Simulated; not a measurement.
```xyz
14

C    -0.487   -2.249    0.412
N     0.003   -1.141   -0.393
Sn   -1.023    0.569   -0.519
F    -1.772    0.670    1.248
O     0.266    2.009   -0.727
C     1.428    2.064    0.073
H    -0.934   -1.865    1.329
H     0.348   -2.894    0.705
H    -1.236   -2.875   -0.090
H     0.424   -1.447   -1.258
H    -2.270    0.879   -1.627
H     2.158    2.701   -0.434
H     1.214    2.501    1.055
H     1.881    1.077    0.226
```

Charge 0, multiplicity 1. Sn: def2 effective core potential.

Problem. List the PBE/def2-TZVPP orbital energies in eV. (Best estimate.)

Solution. Computed: Occupied: -658.61, -510.06, -380.53, -269.83, -269.61, -133.67, -89.67, -89.60, -89.56, -28.30, -26.60, -26.16, -26.05, -26.03, -25.62, -24.07, -21.61, -16.47, -16.22, -13.12, -11.79, -10.85, -10.67, -10.53, -10.26, -10.10, -9.26, -8.72, -8.65, -8.23, -6.87, -6.34, -5.64. Lowest empty: -1.65, -0.81, -0.43, 0.61, 1.20, 1.53, 1.75, 2.11.
